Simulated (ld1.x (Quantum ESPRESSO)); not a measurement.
# Hf PAW: all-electron and pseudo phase curves

ld1.x (Quantum ESPRESSO) 7.5 input, shortened:

```
&input
   title='Hf', zed=72., rel=1, dft='PZ', iswitch=3,
   config='[Xe] 4f14 5d2 6s2 6p0'
 /
 &inputp
   pseudotype=3, lpaw=.true., tm=.true., lloc=-1, rcloc=1.35,
   nlcc=.true., new_core_ps=.true.,
   which_augfun='BESSEL', rmatch_augfun=1.70
 /
6
6S  1  0   2.00   0.00  2.75  3.45  0.0
6S  1  0   0.00   0.75  2.75  3.45  0.0
5P  2  1   6.00   0.00  1.85  2.40  0.0
6P  3  1   0.00   0.00  1.85  2.40  0.0
5D  3  2   2.00   0.00  1.55  1.70  0.0
5D  3  2   0.00   5.10  1.55  1.70  0.0
 &test
   configts(1)='5p6 5d2 6s2 6p0'
 /
```

The phase is arctan(r·u′/u) with u = r·R(r), unwrapped; energies in Ry, scanned from -5 to 5 Ry. A pole is an energy at which the radial function vanishes at the test radius. The pseudo phase is shifted by a multiple of π to meet the all-electron one at the reference energy, and phase errors are pseudo minus all-electron; the curves can meet again beyond the range given. Levels narrower than the energy grid can be missing from the lists of poles.

```json
{"channel": "s", "radius (bohr)": "3.73", "reference energy (Ry)": "-0.39", "poles, all-electron": "-4.93, 0.29, 4.41", "poles, pseudo": "0.29, 2.33", "unbroken range about the reference energy with phases within 0.05 rad": "-4.9 to 1.6", "phase error 1 Ry above the reference energy (rad)": "-0.000"}
{"channel": "p", "radius (bohr)": "3.73", "reference energy (Ry)": "-0.11", "poles, all-electron": "-2.62, 1.15", "poles, pseudo": "-2.62, 1.05, 4.08", "unbroken range about the reference energy with phases within 0.05 rad": "-2.8 to 1.5", "phase error 1 Ry above the reference energy (rad)": "-0.018"}
{"channel": "d", "radius (bohr)": "3.73", "reference energy (Ry)": "-0.21", "poles, all-electron": "-0.02, 2.80", "poles, pseudo": "-0.02, 2.80", "unbroken range about the reference energy with phases within 0.05 rad": "the whole range", "phase error 1 Ry above the reference energy (rad)": "-0.000"}
```

The ghost test of this file was not conclusive. Its overlap operator is not positive definite in a basis up to 400 Ry (lowest eigenvalue s -0.69, p -0.44), so the file is unfit for use: the generalised eigenproblem breaks down once the basis is large enough, and its test numbers describe a broken file.

Phases in the d channel:

| E (Ry) | all-electron | pseudo |
| --- | --- | --- |
| -5.00 | 1.450 | 1.450 |
| -4.48 | 1.443 | 1.443 |
| -3.96 | 1.435 | 1.435 |
| -3.44 | 1.425 | 1.425 |
| -2.92 | 1.412 | 1.412 |
| -2.40 | 1.395 | 1.395 |
| -1.88 | 1.371 | 1.371 |
| -1.36 | 1.331 | 1.331 |
| -0.84 | 1.242 | 1.242 |
| -0.32 | 0.263 | 0.263 |
| 0.20 | -1.734 | -1.734 |
| 0.72 | -2.048 | -2.048 |
| 1.24 | -3.530 | -3.530 |
| 1.76 | -4.452 | -4.452 |
| 2.28 | -4.630 | -4.630 |
| 2.80 | -4.713 | -4.713 |
| 3.32 | -4.777 | -4.777 |
| 3.84 | -4.852 | -4.852 |
| 4.36 | -5.007 | -5.007 |
| 4.88 | -5.931 | -5.929 |

Timing: the calculation behind this needed 1.6 s (wall time) on one thread (processor not recorded).
